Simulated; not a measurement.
Computed with frozen-core CCSD(T)/cc-pVTZ // PBE0-D3(BJ)/def2-TZVP run with an electronic-structure code.

Input:
```yaml
crystal:
  periodic: [false, false, false]
  atoms:
    - { symbol: C, position_ang: [-1.05802, -0.295158, -0.145753] }
    - { symbol: C, position_ang: [0.337173, -0.016468, 0.353292] }
    - { symbol: O, position_ang: [0.651238, 1.35016, 0.354671] }
    - { symbol: O, position_ang: [1.221197, -0.743009, -0.458694] }
    - { symbol: H, position_ang: [-1.142613, 0.007306, -1.1935] }
    - { symbol: H, position_ang: [-1.282188, -1.360603, -0.081675] }
    - { symbol: H, position_ang: [-1.784827, 0.261046, 0.446599] }
    - { symbol: H, position_ang: [0.442238, -0.316037, 1.40344] }
    - { symbol: H, position_ang: [0.503123, 1.683256, -0.537127] }
    - { symbol: H, position_ang: [2.112677, -0.570493, -0.141255] }
basis:
  gaussian: { orbitals: cc-pVTZ }
correlation:
  method: ccsd_t
```

Output:

```
Functional definition: HF
1184 factors; integrals over basis functions are off by at most 9.1e-4 eV
mean field evaluation 1: about -6228.7395 eV, gradient 4.3e1 eV
mean field evaluation 2: about -6228.9361 eV, gradient 4.3e1 eV
mean field evaluation 4: about -6232.5739 eV, gradient 3.6e0 eV
mean field evaluation 8: about -6232.6188 eV, gradient 2.1e-1 eV
mean field evaluation 16: about -6228.7397 eV, gradient 4.3e1 eV
mean field -6232.61897624 eV, -229.0445227558 hartree, gradient 2.6e-6 eV, S^2 0.000000; 0 other end points of the search recorded, 0 dependent functions left out
4 core orbitals not correlated
reference -6232.61897624 eV, -229.0445227558 hartree; 13, 13 occupied and 187, 187 virtual orbitals, 1184 factors
second order -22.72716495 eV of doubles, -0.00000000 eV of singles
cycle   1  -22.83863310 eV  change   -1.1e-1 eV  update   8.8e-2
cycle   2  -23.33396876 eV  change   -5.0e-1 eV  update   2.4e-2
cycle   3  -23.43191574 eV  change   -9.8e-2 eV  update   1.1e-2
cycle   4  -23.42203534 eV  change    9.9e-3 eV  update   2.4e-3
cycle   5  -23.42268226 eV  change   -6.5e-4 eV  update   1.2e-3
cycle   6  -23.42324390 eV  change   -5.6e-4 eV  update   3.5e-4
cycle   7  -23.42303368 eV  change    2.1e-4 eV  update   1.4e-4
cycle   8  -23.42299248 eV  change    4.1e-5 eV  update   4.1e-5
cycle   9  -23.42300018 eV  change   -7.7e-6 eV  update   1.3e-5
perturbative correction -0.85744606 eV, -0.0315105614 hartree
Total energy: -6256.89942247 eV, -229.9368126970 hartree
```

Cost: very roughly 100 core-seconds.
